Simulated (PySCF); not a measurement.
A geometry optimisation on [RuCp(CO)2(CS)]+ (`[O+]#[C-]->[Ru+2]1234(<-[C-]#[O+])(<-[C-]#[S+])<-[cH]5[cH]->1[cH]->2[cH-]->3[cH]->45`).

Method: PBE0-D3(BJ)/def2-SVP geometry optimisation, gas phase, def2 core potentials past Kr (PySCF 2.14.0). Start geometry: GFN2-xTB. A driver script takes a list of jobs; this job's settings line and coordinates (Å) are shown.

Input:
```
{"job": {"xc": "PBE0", "basis": "def2-SVP", "d3": "d3bj", "grid": 1, "maxiter": 30, "shake": 0.03, "kind": "geom"}, "charge": 1, "multiplicity": 1}
Ru     0.081870    -0.040880    -0.655240
C      0.674000    -1.008660     1.179840
C     -0.792760    -0.964640     1.182360
C     -1.043160     0.406300     1.190190
C      0.027870     1.193860     1.201250
C      1.148270     0.369350     1.231150
H      1.325680    -1.879450     1.369590
H     -1.337170    -1.796180     1.328140
H     -2.156170     0.767450     1.440070
H      0.049020     2.273410     1.447870
H      2.159260     0.648770     1.434900
C      1.609880     0.042290    -1.691170
O      2.484110     0.094570    -2.307280
C     -0.795300     1.410400    -1.700570
O     -1.222270     2.216270    -2.307180
C     -0.787640    -1.296270    -1.746310
S     -1.454030    -2.437180    -2.537370
```

Output:
```
step   0  E = -950.05618412  max force = 0.179039
step   1  E = -950.10985492  max force = 0.030925
step   2  E = -950.11593698  max force = 0.011672
step   3  E = -950.11797910  max force = 0.009990
step   4  E = -950.11840661  max force = 0.005867
step   5  E = -950.11852871  max force = 0.001236
step   6  E = -950.11857330  max force = 0.001570
step   7  E = -950.11860432  max force = 0.001606
step   8  E = -950.11862740  max force = 0.000670
step   9  E = -950.11864864  max force = 0.000685
step  10  E = -950.11867419  max force = 0.001539
step  11  E = -950.11870559  max force = 0.002190
step  12  E = -950.11869359  max force = 0.002945
step  13  E = -950.11869175  max force = 0.002619
step  14  E = -950.11871741  max force = 0.002066
step  15  E = -950.11873523  max force = 0.001367
step  16  E = -950.11874175  max force = 0.000597
step  17  E = -950.11874173  max force = 0.000201
optimisation converged
```

Energies in Eh; «max force» is the largest Cartesian gradient component in Eh/bohr.

Problem. How much energy does the optimisation release, in eV?

Solution. E(step 0) − E(last step) = 0.062558 Eh, which is 1.702 eV.

Problem. Give the first gradient maximum in eV/Å.

Solution. With 1 Eh/bohr = 51.422 eV/Å, 9.207 eV/Å.

Main results: final energy -950.11874 Eh after 17 steps.

Time: 12 min wall; peak memory 1.1 GiB. Hardware: one thread, Arm Neoverse V1 (aarch64), no GPU, shared host.
Labels such as C1 count atoms from 1, the log's own numbers from 0.
